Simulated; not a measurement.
Program: an electronic-structure code. Geometries: PBE0-D4/def2-TZVP. ΔE: electronic, gas phase. CCSD(T)/CBS is the MP2 limit (def2-TZVPP, def2-QZVPP) plus CCSD(T) − MP2 in def2-TZVPP, frozen cores. This one scheme is used for every species. DFT in def2-TZVPP. B3LYP here is the variant with VWN-RPA as its local correlation; programs differ in this. For Ga outer-core shells are correlated without core-valence functions, which leaves a few kJ/mol of doubt a bond. Scalar relativity is left out up to krypton. One conformer a species, not always the lowest.

Consider the substitution at a C–Cl bond: `CC(C)Cl` + `[OH][GaH][Cl]` → `CC(C)[O][GaH][Cl]` + HCl.

| level | ΔE (kJ/mol) | difference from CCSD(T)/CBS |
| --- | --- | --- |
| PBE-D4 | 26.5 | -0.5 |
| B3LYP-D4 | 21.8 | -5.2 |
| ωB97X-V | 24.7 | -2.3 |
| ωB97M-V | 26.3 | -0.7 |
| B2PLYP | 30.0 | 3.0 |
| r2SCAN | 29.1 | 2.1 |
| B3LYP | 32.4 | 5.4 |
| HF/def2-TZVPP | 30.8 | 3.8 |
| MP2/def2-TZVPP | 28.1 | 1.1 |
| SCS-MP2/def2-TZVPP | 27.6 | 0.6 |
| CCSD/def2-TZVPP | 22.5 | -4.5 |
| CCSD(T)/def2-TZVPP | 21.8 | -5.2 |
| MP2/def2-QZVPP | 31.2 | 4.2 |
| HF/CBS(def2) | 31.2 | 4.2 |
| MP2/CBS(def2) | 33.3 | 6.3 |
| CCSD/CBS(def2) | 27.7 | 0.7 |
| CCSD(T)/CBS | 27.0 | 0 |

Largest T1 diagnostic among the species: 0.013.

The D4 term adds −10.6 kJ/mol with B3LYP and −6.4 kJ/mol with PBE0; it sums over pairs of atoms, weighted by their polarisabilities, and B3LYP, whose exchange is more repulsive, gets the larger term.

CCSD(T)/CBS has its own doubt, a few kJ/mol and more with outer-core shells, so smaller differences from it don't rank the levels.

Wall-clock times of runs on species here (2 to 14 atoms): CCSD(T)/def2-QZVPP single point, 0.95 s on 2 threads; B97M-V/def2-TZVPP single point (3 runs), 0.7 to 14 s each on 2 threads; MP2/def2-QZVPP single point (3 runs), 9 to 32 s each on 2 threads, plus one NVIDIA H100 GPU for one of the runs; PBE0-D4/def2-TZVP vibrational analysis (3 runs), 1.5 s to 3.4 min each on 2 threads. They ran on AMD EPYC 7R13 or Arm Neoverse V1 (where recorded). Some hosts and some GPUs were shared with other jobs. The program was a development build.
